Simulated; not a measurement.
The gold ion Au2+, configuration [Xe] 4f14 5d9.

Method: Dirac Kohn-Sham, Wu-Cohen GGA, spin-unpolarised, spherical densities, point nucleus; open shells are shared between the two j in proportion to 2j + 1; computed with a radial shooting solver on a logarithmic mesh with Libxc functionals.

Energy parts (eV):
total: -518260.21
kinetic: 595632.63
electron-nucleus: -1304062.55
Hartree: 200063.33
exchange-correlation: -9893.62

Orbitals (lengths in bohr, moments of r in powers of bohr; <r^-3> diverges for s and p1/2; r(max) is where P^2 peaks):
[
 {"orbital": "1s1/2", "occ.": "2", "eigenvalue (eV)": "-80671.53", "<r^2>": "0.0003931", "<r^-3>": "-", "<1/r>": "95.82", "r(max)": "0.01041", "small-component weight": "9.01e-02"},
 {"orbital": "2s1/2", "occ.": "2", "eigenvalue (eV)": "-14239.63", "<r^2>": "0.005936", "<r^-3>": "-", "<1/r>": "23.54", "r(max)": "0.06037", "small-component weight": "2.06e-02"},
 {"orbital": "2p1/2", "occ.": "2", "eigenvalue (eV)": "-13655.43", "<r^2>": "0.004201", "<r^-3>": "-", "<1/r>": "23.49", "r(max)": "0.04446", "small-component weight": "2.07e-02"},
 {"orbital": "2p3/2", "occ.": "4", "eigenvalue (eV)": "-11819.36", "<r^2>": "0.005390", "<r^-3>": "20510", "<1/r>": "19.14", "r(max)": "0.05184", "small-component weight": "1.84e-02"},
 {"orbital": "3s1/2", "occ.": "2", "eigenvalue (eV)": "-3376.980", "<r^2>": "0.03856", "<r^-3>": "-", "<1/r>": "8.639", "r(max)": "0.1699", "small-component weight": "6.89e-03"},
 {"orbital": "3p1/2", "occ.": "2", "eigenvalue (eV)": "-3114.475", "<r^2>": "0.03517", "<r^-3>": "-", "<1/r>": "8.550", "r(max)": "0.1586", "small-component weight": "6.83e-03"},
 {"orbital": "3p3/2", "occ.": "4", "eigenvalue (eV)": "-2709.332", "<r^2>": "0.04159", "<r^-3>": "4768", "<1/r>": "7.415", "r(max)": "0.1736", "small-component weight": "6.16e-03"},
 {"orbital": "3d3/2", "occ.": "4", "eigenvalue (eV)": "-2273.681", "<r^2>": "0.03190", "<r^-3>": "832.6", "<1/r>": "7.314", "r(max)": "0.1352", "small-component weight": "6.05e-03"},
 {"orbital": "3d5/2", "occ.": "6", "eigenvalue (eV)": "-2186.622", "<r^2>": "0.03365", "<r^-3>": "690.6", "<1/r>": "7.055", "r(max)": "0.1393", "small-component weight": "5.87e-03"},
 {"orbital": "4s1/2", "occ.": "2", "eigenvalue (eV)": "-749.7576", "<r^2>": "0.1871", "<r^-3>": "-", "<1/r>": "3.655", "r(max)": "0.3831", "small-component weight": "2.33e-03"},
 {"orbital": "4p1/2", "occ.": "2", "eigenvalue (eV)": "-637.8400", "<r^2>": "0.1909", "<r^-3>": "-", "<1/r>": "3.544", "r(max)": "0.3814", "small-component weight": "2.24e-03"},
 {"orbital": "4p3/2", "occ.": "4", "eigenvalue (eV)": "-540.6329", "<r^2>": "0.2236", "<r^-3>": "1147", "<1/r>": "3.151", "r(max)": "0.4123", "small-component weight": "1.98e-03"},
 {"orbital": "4d3/2", "occ.": "4", "eigenvalue (eV)": "-357.5985", "<r^2>": "0.2363", "<r^-3>": "179.6", "<1/r>": "2.948", "r(max)": "0.4052", "small-component weight": "1.78e-03"},
 {"orbital": "4d5/2", "occ.": "6", "eigenvalue (eV)": "-339.5023", "<r^2>": "0.2479", "<r^-3>": "145.6", "<1/r>": "2.857", "r(max)": "0.4147", "small-component weight": "1.71e-03"},
 {"orbital": "4f5/2", "occ.": "6", "eigenvalue (eV)": "-104.7831", "<r^2>": "0.2973", "<r^-3>": "30.27", "<1/r>": "2.481", "r(max)": "0.3732", "small-component weight": "1.34e-03"},
 {"orbital": "4f7/2", "occ.": "8", "eigenvalue (eV)": "-100.9706", "<r^2>": "0.3058", "<r^-3>": "28.76", "<1/r>": "2.445", "r(max)": "0.3778", "small-component weight": "1.31e-03"},
 {"orbital": "5s1/2", "occ.": "2", "eigenvalue (eV)": "-129.7957", "<r^2>": "0.9634", "<r^-3>": "-", "<1/r>": "1.480", "r(max)": "0.8484", "small-component weight": "5.88e-04"},
 {"orbital": "5p1/2", "occ.": "2", "eigenvalue (eV)": "-93.4468", "<r^2>": "1.132", "<r^-3>": "-", "<1/r>": "1.353", "r(max)": "0.8965", "small-component weight": "5.03e-04"},
 {"orbital": "5p3/2", "occ.": "4", "eigenvalue (eV)": "-76.8163", "<r^2>": "1.364", "<r^-3>": "192.4", "<1/r>": "1.208", "r(max)": "0.9764", "small-component weight": "4.24e-04"},
 {"orbital": "5d3/2", "occ.": "3.6", "eigenvalue (eV)": "-28.4033", "<r^2>": "2.511", "<r^-3>": "17.52", "<1/r>": "0.8947", "r(max)": "1.181", "small-component weight": "2.40e-04"},
 {"orbital": "5d5/2", "occ.": "5.4", "eigenvalue (eV)": "-26.6943", "<r^2>": "2.701", "<r^-3>": "13.72", "<1/r>": "0.8605", "r(max)": "1.218", "small-component weight": "2.24e-04"}
]

The highest occupied level is 5d5/2 at -26.694 eV. Summed over all electrons, <r^2> = 42.28 bohr^2, which gives a Langevin (diamagnetic) susceptibility term of -33.5 x 10^-6 cm^3/mol. The density falls to 0.001 e/bohr^3 at r = 3.50 bohr.

Run on one thread of a shared host, so times are rough (Arm Neoverse V2): 0.18 s of CPU time, 0.18 s wall, 15 iterations on 2541 mesh points.
